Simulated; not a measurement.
One change: `CO[SiH](N)F` becomes `N[SiH](F)P`.

PBE0-D4/def2-TZVP geometries, multiplicity 1. Each molecule was computed in one conformer, which needn't be the lowest.

| property | `CO[SiH](N)F` |
| --- | --- |
| HOMO energy (PBE0/def2-TZVPP) / eV | -7.92 |
| ideal-gas entropy at 298 K and 1 bar (rigid rotor, harmonic PBE0-D4/def2-TZVP) / J/(mol·K) | 356 |
| HOMO energy (ωB97M-V/def2-TZVPP) / eV | -10.35 |
| HOMO–LUMO gap (PBE/def2-TZVPP) / eV | 6.56 |
| LUMO energy (PBE/def2-TZVPP) / eV | 0.15 |
| HOMO–LUMO gap (B3LYP/def2-TZVPP) / eV | 8.29 |

Q: What does the change do to each property? (Estimate.)

A: The calculation gave: 
```tsv
property	`N[SiH](F)P`	shift
HOMO energy (PBE0/def2-TZVPP) / eV	-7.56	0.36
ideal-gas entropy at 298 K and 1 bar (rigid rotor, harmonic PBE0-D4/def2-TZVP) / J/(mol·K)	332	-24
HOMO energy (ωB97M-V/def2-TZVPP) / eV	-9.66	0.69
HOMO–LUMO gap (PBE/def2-TZVPP) / eV	5.88	-0.68
LUMO energy (PBE/def2-TZVPP) / eV	-0.52	-0.67
HOMO–LUMO gap (B3LYP/def2-TZVPP) / eV	7.39	-0.90
```

With PBE0 the HOMO rises by 0.36 eV and the LUMO falls by 0.67 eV, so the gap narrows by about 1.03 eV. PBE moves the HOMO by 0.00 eV and ωB97M-V by 0.69 eV. The zero-point energy changes by -64.5 kJ/mol with -6 modes.

B3LYP here is the variant with VWN-RPA as its local correlation; programs differ in this.

Positive LUMOs are unbound, so they and the gaps depend on the basis.

Wall times of runs on species here (9 to 11 atoms): PBE0-D4/def2-TZVPP single point (2 runs), 1.5 to 7 s each; B97M-V/def2-TZVPP single point (2 runs), 4.2 to 20 s each; PBE0-D4/def2-TZVP relaxation (2 runs), 30 to 83 s each; PBE0-D4/def2-TZVP vibrational analysis (2 runs), 87 s to 3.6 min each. They ran on 2 to 4 threads of Arm Neoverse N1 (where recorded). Some hosts were shared, and the program was a development build.
